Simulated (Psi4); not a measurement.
C$_{4}$H$_{6}$O$_{4}$Zn (SMILES CC1[O][Zn]2([O]C(C)=[O]->2)<-[O]=1), singlet, geometry from GFN2-xTB (such geometries of metal compounds can be far from the true shape).

Input for Psi4:
```
memory 2 GB

molecule {
0 1
Zn   -0.00213218   -0.00048230   -0.00043732
C     0.08934617    2.30448338   -2.97259434
C     0.06009732    1.38124227   -1.78941451
O    -0.46857821    0.24796281   -1.88649319
O     0.55172751    1.74434914   -0.69403404
H     0.96313590    2.94601111   -2.91637612
H     0.08149978    1.72611245   -3.89097181
H    -0.80395332    2.92537882   -2.93898522
C    -0.08766604   -2.30410334    2.97293894
C    -0.05001408   -1.37896146    1.79148265
O    -0.99391024   -0.57877535    1.58652740
O     0.91903789   -1.41166436    0.99569749
H     0.92365326   -2.51922243    3.30336872
H    -0.67811424   -1.86106568    3.76860234
H    -0.55905197   -3.23368843    2.65942406
}

set {
  basis 3-21g
}

energy('pbe')
print_variables()
```

Q: Predict the dipole moment from PBE/3-21G in Psi4.

A: 0.15 D

Q: Predict the number of basis functions from PBE/3-21G.

A: 113

Q: What is the computed nuclear repulsion energy (PBE/3-21G)?

A: 751.6396 Eh

Q: Give the total energy at the level PBE/3-21G.

A: -2224.5071 Eh
